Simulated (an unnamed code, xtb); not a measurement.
One start relaxed at several levels (xtb for GFN2-xTB, else the unnamed code in def2-TZVP; correlated levels with the program's default frozen cores; the unnamed code runs restricted): [SiF(OH)2]+, start shape: pyramidal, angles summing to 284°.

```xyz
6

Si     0.3161     0.7509     0.6521
F     -0.0387     1.2218    -0.9442
O     -1.1877    -0.2039     0.8552
H     -1.7375    -0.2770     0.0594
O      1.3129    -0.6576     0.1655
H      1.3349    -0.8344    -0.7880
```
Charge +1, spin multiplicity 1.

MP2 started from a stationary point reached with PBE0-D3(BJ)/def2-TZVP. Bonds are judged by distance (1.2 times the sum of covalent radii, 1.32 for bridging hydrogen, 1.5 where pieces are held stiffly; atoms across a flat four-ring of two O, N, S or halogen bridges, and doubly bridged s-block atoms, are not joined).

```json
[
 {"level": "GFN2-xTB", "first stationary point": "minimum", "lowering from it (kcal/mol)": "0.0", "final structure": "same bonds, trigonal planar", "point group": "C2v", "F–Si bonds (Å)": "1.558", "O–Si bonds (Å)": "1.546", "O–H bonds (Å)": "0.966", "lowest mode (cm⁻¹)": "225", "rough cost (core-s, shared machine)": "-"},
 {"level": "PBE0-D3(BJ)", "first stationary point": "minimum", "lowering from it (kcal/mol)": "0.0", "final structure": "same bonds, trigonal planar", "point group": "C2v", "F–Si bonds (Å)": "1.537", "O–Si bonds (Å)": "1.552", "O–H bonds (Å)": "0.966", "lowest mode (cm⁻¹)": "305", "rough cost (core-s, shared machine)": "60"},
 {"level": "MP2", "first stationary point": "minimum", "lowering from it (kcal/mol)": "0.0", "final structure": "same bonds, trigonal planar", "point group": "C2v", "F–Si bonds (Å)": "1.541", "O–Si bonds (Å)": "1.559", "O–H bonds (Å)": "0.970", "lowest mode (cm⁻¹)": "307", "rough cost (core-s, shared machine)": "200 (from a pre-relaxed start)"}
]
```

GFN2-xTB: Another start of this set ends 1.35 kcal/mol lower at this level (trigonal planar; that end against this one: another conformation, H–O–Si–O torsions 0/180° against 180°; Cs).
PBE0-D3(BJ): Another start of this set ends 0.19 kcal/mol lower at this level (trigonal planar; that end against this one: another conformation, F–Si–O–H torsions 0/180° against 0°; Cs).
MP2: Another start of this set ends 0.22 kcal/mol lower at this level (trigonal planar; that end against this one: another conformation, F–Si–O–H torsions 0/180° against 0°; Cs).
